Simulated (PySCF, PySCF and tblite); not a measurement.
A run on one conformer of C₇H₆O₂, numbered as in [CH2:1]=[CH:2][c:3]1[cH:4][cH:5][c:6](=[O:7])[o:8][cH:9]1, from an ensemble study. The sound level was PBE0/pcSseg-1 on GFN2-xTB geometries.

Input:

```
{"job": {"xc": "PBE0", "basis": "pcSseg-1", "gauge": [10, 10, 10], "kind": "nmr", "pop": false}, "charge": 0, "multiplicity": 1}
C      2.642315     0.421073    -0.232393
C      1.727199    -0.535057    -0.131039
C      0.289950    -0.339625    -0.016254
C     -0.340089     0.947467    -0.000698
C     -1.680905     1.047586     0.108629
C     -2.526403    -0.123774     0.211648
O     -3.726317    -0.135261     0.310408
O     -1.862793    -1.337944     0.192468
C     -0.541080    -1.412673     0.084524
H      3.688249     0.182921    -0.312988
H      2.396994     1.468959    -0.239018
H      2.037300    -1.571919    -0.129687
H      0.269216     1.834491    -0.077358
H     -2.190496     1.997575     0.124257
H     -0.187554    -2.435830     0.085589
```

Command: OMP_NUM_THREADS=1 python ens_run.py task.json out

Output:

```
coarse grid: 13496 points
cycle   1  E = -419.9992892847  dE =  1.833e+00  |g| = 9.108e-01  |ddm| = 3.871e+00
cycle   2  E = -419.4616785399  dE =  5.376e-01  |g| = 1.866e+00  |ddm| = 2.733e+00
cycle   3  E = -420.1467450095  dE = -6.851e-01  |g| = 3.110e-01  |ddm| = 2.222e+00
cycle   4  E = -420.1645266763  dE = -1.778e-02  |g| = 1.086e-01  |ddm| = 3.184e-01
cycle   5  E = -420.1662972727  dE = -1.771e-03  |g| = 3.451e-02  |ddm| = 8.135e-02
cycle   6  E = -420.1665534413  dE = -2.562e-04  |g| = 1.032e-02  |ddm| = 3.860e-02
cycle   7  E = -420.1665768037  dE = -2.336e-05  |g| = 4.131e-03  |ddm| = 1.250e-02
cycle   8  E = -420.1665807446  dE = -3.941e-06  |g| = 1.079e-03  |ddm| = 4.454e-03
final grid: 133104 points
cycle   9  E = -420.2415816004  dE = -2.168e-05  |g| = 1.352e-02  |ddm| = 4.098e-02
cycle  10  E = -420.2415088751  dE =  7.273e-05  |g| = 2.363e-02  |ddm| = 3.162e-02
cycle  11  E = -420.2416159025  dE = -1.070e-04  |g| = 2.654e-03  |ddm| = 2.274e-02
cycle  12  E = -420.2416172711  dE = -1.369e-06  |g| = 5.979e-04  |ddm| = 2.407e-03
cycle  13  E = -420.2416173306  dE = -5.953e-08  |g| = 1.998e-04  |ddm| = 5.916e-04
cycle  14  E = -420.2416173377  dE = -7.061e-09  |g| = 8.096e-05  |ddm| = 2.206e-04
cycle  15  E = -420.2416173393  dE = -1.596e-09  |g| = 1.829e-05  |ddm| = 8.632e-05
cycle  16  E = -420.2416173394  dE = -8.561e-11  |g| = 6.963e-06  |ddm| = 2.872e-05
converged SCF energy = -420.2416173394

GIAO shielding tensors (ppm)
atom      isotropic    diamagn.    paramagn.     s11        s22        s33       span
  0 C      244.429     962.819    -718.390     52.504    306.507    374.278    321.774
  1 C       60.495     457.611    -397.116   -171.096    136.897    215.683    386.779
  2 C      155.426     728.937    -573.511     -8.745    165.060    309.963    318.707
  3 C      236.194    1107.083    -870.890    -58.114    341.324    425.371    483.485
  4 C      161.080     728.801    -567.721   -126.080    276.422    332.896    458.976
  5 C       75.351     480.987    -405.636   -139.247    159.714    205.586    344.833
  6 O     -269.429    -378.231     108.802   -720.884   -175.815     88.412    809.295
  7 O     -101.787    -270.918     169.131   -314.118   -163.891    172.648    486.766
  8 C       -8.844     164.940    -173.784   -317.638     96.306    194.800    512.438
  9 H      147.989     583.153    -435.164    -71.121    199.578    315.511    386.632
 10 H      215.093     947.923    -732.831      6.898    289.386    348.994    342.096
 11 H      -31.352    -299.467     268.115   -236.258    -57.573    199.775    436.032
 12 H      244.847    1233.030    -988.183     -4.317    331.494    407.365    411.681
 13 H      108.285     470.328    -362.044   -140.818    136.015    329.657    470.474
 14 H      -86.435    -606.588     520.152   -329.266   -112.181    182.140    511.406
```

What is wrong with this calculation, and what did it do to the result?

The setting at fault: common gauge origin in a small basis. Self-consistency was reached. Shieldings averaged over the conformers (ppm), as run and sound:
```
atoms  as run  sound
   C1   242.5   69.6
   C2    63.8   50.6
   C3   156.0   65.3
   C4   232.5   42.1
   C5   156.8   63.8
   C6    74.0   23.5
   O7  -271.8  -97.8
   O8   -97.7   30.2
   C9    -4.3   26.0
  H1b   148.3   26.2
  H1a   210.1   25.9
   H2   -26.1   25.3
   H4   240.3   23.9
   H5   102.7   25.2
   H9   -80.7   24.1
```

Run times (inputs of 15 atoms), on one thread of Arm Neoverse V2. For example: common gauge origin PBE0/pcSseg-1 NMR shielding in PySCF, 12 s. The hosts were shared with other jobs.
